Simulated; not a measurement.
A set of 12 reactions (redistribution), with CCSD(T)/CBS values in kJ/mol:

```csv
reaction,ΔE
`[CH3][In]([F])[O][SiH3]` + `[OH][Sn][F]` → `[CH3][In]([F])[F]` + `[OH][Sn][O][SiH3]`,-0.6
`BO[SiH3]` + `F[Si](F)(Br)[O][InH2]` → `BO[Si](F)(F)Br` + `[SiH3][O][InH2]`,29.5
`CB(C)O` + `[SiH3]C[SiH2]I` → `CB(O)[SiH2]I` + `CC[SiH3]`,85.9
`[F][Sn]([F])([F])[GeH3]` + `C[Si](F)(F)N=C=O` → `O=C=[N][Sn]([F])([F])[F]` + `C[Si](F)(F)[GeH3]`,147.6
`CB(N)B(O)Cl` + `FCC=[Se]` → `CB(N)C=[Se]` + `OB(Cl)CF`,-41.7
`[OH][Al]([SiH3])[Cl]` + `CN[SiH](N)F` → `N[SiH2][Al]([OH])[Cl]` + `CN[SiH2]F`,42.9
`C[O][Al]([SH])[Br]` + `C[O][SnH2][OH]` → `C[O][AlH][SH]` + `C[O][SnH]([OH])[Br]`,42.9
`[CH3][In]([F])[O][SiH3]` + `[OH][GeH2][SiH2]S` → `[F][In]([SH])[O][SiH3]` + `C[SiH2][GeH2][OH]`,-24.7
`O=CB[SiH2]F` + `CN(C)[SiH3]` → `CN([SiH3])[SiH2]F` + `CBC=O`,-177.3
`[F][Sn]([F])([Cl])[I]` + `[CH3][AlH][Br]` → `[F][Sn]([F])([Cl])[Br]` + `[CH3][AlH][I]`,23.6
`CNBOCF` + `CB(O)O` → `OBOCF` + `CNB(C)O`,-0.4
`C[O][GeH2][Cl]` + `N[SiH]1C[SiH2]1` → `C[O][GeH]([NH2])[Cl]` + `C1[SiH2][SiH2]1`,11.2
```

Computed with an electronic-structure code on PBE0-D4/def2-TZVP structures; ΔE is electronic, products minus reactants. CCSD(T)/CBS is the MP2 limit (def2-TZVPP, def2-QZVPP) plus CCSD(T) − MP2 in def2-TZVPP, frozen cores. This one scheme is used for every species. DFT in def2-TZVPP. B3LYP here is the variant with VWN-RPA as its local correlation; programs differ in this. Elements past krypton have def2 core potentials. For Br, Ge, I, In, Se, Sn outer-core shells are correlated without core-valence functions, which leaves a few kJ/mol of doubt a bond. Scalar relativity is left out up to krypton. Each species was taken in one conformer, which may not be the lowest. Close contacts that the SMILES don't draw, and that count in the energies: B···O 1.95 Å in `O=CB[SiH2]F`.

Give the mean, mean absolute and largest difference (level minus CCSD(T)/CBS, kJ/mol) for: PBE-D4, r2SCAN-D4, PBE0-D4, B3LYP-D4, ωB97X-V, B2PLYP, PBE0, B3LYP, HF/def2-TZVPP, CCSD/def2-TZVPP, HF/def2-QZVPP, MP2/def2-QZVPP, SCS-MP2/def2-QZVPP, HF/CBS(def2). (An estimate is asked.)

The program gave:
```csv
level,mean,mean absolute,largest
PBE-D4,0.9,5.4,28.2
r2SCAN-D4,1.5,3.0,11.4
PBE0-D4,0.9,3.7,13.9
B3LYP-D4,0.4,3.6,12.0
ωB97X-V,0.2,2.3,5.7
B2PLYP,0.3,2.0,7.8
PBE0,1.2,4.0,14.7
B3LYP,0.9,3.9,13.9
HF/def2-TZVPP,-2.7,6.2,-26.8
CCSD/def2-TZVPP,-0.6,2.3,8.1
HF/def2-QZVPP,-2.7,6.2,-28.1
MP2/def2-QZVPP,0.5,2.4,6.7
SCS-MP2/def2-QZVPP,-0.5,1.7,-5.9
HF/CBS(def2),-2.7,6.2,-28.2
```

The largest T1 diagnostic in the set is 0.019, for `O=CB[SiH2]F` (customary mark 0.02).

CCSD(T)/CBS is a level of theory with its own doubt, and the functionals carry their triple-zeta basis error, so these figures describe this set and don't rank the functionals.

Wall-clock times of runs on species here (4 to 13 atoms): PBE-D4/def2-TZVPP single point (47 runs), 0.65 to 9.1 s each on 2 to 4 threads; B3LYP-D4/def2-TZVPP single point (47 runs), 0.85 to 17 s each on 2 to 4 threads; wB97X-V/def2-TZVPP single point (47 runs), 1.7 to 22 s each on 2 to 4 threads; CCSD(T)/def2-QZVPP single point (3 runs), 10 to 86 s each on 2 to 4 threads, plus one NVIDIA H100 GPU for 2 of the runs; PBE0-D4/def2-TZVP relaxation (47 runs), 6 s to 4.7 min each on 2 to 4 threads, plus one NVIDIA H100 GPU for 7 of the runs; PBE0-D4/def2-TZVP vibrational analysis (35 runs), 15 s to 5.6 min each on 2 to 4 threads, plus one NVIDIA H100 GPU for 3 of the runs. They ran on various AMD EPYC, Arm Neoverse and Intel Xeon processors (where recorded). Some hosts and some GPUs were shared, so the times are rough. The program was a development build.
